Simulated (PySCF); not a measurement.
Stepwise substitution at one centre (Si Br-C2H5). Gas-phase values, no solvent. One relaxed conformer stands for each flexible species; it need not be the lowest. Strings in code marks are SMILES.

The four lowest singlet excitations (Tamm–Dancoff). Calculation: B3LYP-D3(BJ)/def2-TZVP // B3LYP-D3(BJ)/def2-SVP in PySCF. B3LYP has the VWN-RPA correlation part, as in Gaussian. Excitations are Tamm–Dancoff values on a coarser integration grid. The basis has no diffuse functions, so Rydberg states are missing or too high.

| state | energy (eV) | wavelength (nm) | oscillator strength |
|---|---|---|---|
| S1 | 6.96 | 178 | 0.019 |
| S2 | 7.02 | 177 | 0.015 |
| S3 | 7.10 | 175 | 0.025 |
| S4 | 7.18 | 173 | 0.012 |

Name which member gives these states.
A. `CC[Si](Br)(Br)CC` (C–C–Si–Br torsion 64°, Br–Si–C–C torsion -178°)
B. `CC[Si](Br)(CC)CC`
C. `CC[Si](Br)(Br)Br` (C–C–Si–Br torsion 60°)
D. `Br[Si](Br)(Br)Br`

B, `CC[Si](Br)(CC)CC`
